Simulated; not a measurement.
## Relative stability

Two isomers of CH4AlBO, closed shell, relaxed at PBE0-D4/def2-TZVP (vibrations not checked).

A:

O1  (-1.182, 1.312, -1.444)
B2  (-0.413, 1.015, -0.420)
C3  (0.439, 0.594, 0.585)
Al4  (0.735, -1.278, 0.463)
H5  (-2.131, 1.256, -1.304)
H6  (0.894, 1.213, 1.347)
H7  (1.693, -2.051, 1.465)
H8  (-0.035, -2.061, -0.692)
(Å)

B:

```xyz
8
angstrom
O -0.0002 1.3686 2.0964
B 0.4367 0.7084 1.1838
C 0.8835 -0.1536 0.0235
Al -0.6695 -1.1062 -0.7319
H 1.3371 0.4801 -0.7446
H 1.6239 -0.8782 0.3760
H -1.4759 -0.4270 -1.9107
H -1.0417 -2.5292 -0.1508
```

Computed with an electronic-structure code (basis: def2-TZVPP); correlated methods freeze the cores. B3LYP uses VWN-RPA correlation.

Which structure is lower at CCSD(T), and by how much? (Judge from chemistry; the value comes from the calculation.)

Computed: B, by 130.8 kJ/mol (electronic energy, against the other). By their contacts, A is CH₄AlBO ([OH][B][CH][AlH2]) and B is CH₄AlBO ([O][B][CH2][AlH2]).

All methods give the same order:

```
   method  E(B) − E(A) (kJ/mol)
   PBE-D4                -123.3
r2SCAN-D4                -120.6
  PBE0-D4                -122.0
 B3LYP-D4                -126.1
  wB97M-V                -125.5
       HF                -123.6
      MP2                -136.7
     CCSD                -130.8
  CCSD(T)                -130.8
```

T1 diagnostic: at most 0.016.

Labels in which every atom is bracketed show which atoms are joined, not bond orders.

Cost: 12 timed runs behind this (inputs of 8 atoms) took 1.9 to 47 s of wall time each (median 3.4 s), on 2 threads of Arm Neoverse V1 or Arm Neoverse V2. Among them: PBE-D4/def2-TZVPP (2 runs), 1.9 to 2.1 s each; B3LYP-D4/def2-TZVPP (2 runs), 2.9 to 3 s each; r2SCAN-D4/def2-TZVPP (2 runs), 3.9 to 4.6 s each; CCSD(T)/def2-TZVPP (2 runs), 41 to 47 s each. Each time covers all that its run computed. The hosts were shared, so the times are rough. The program was a development build.
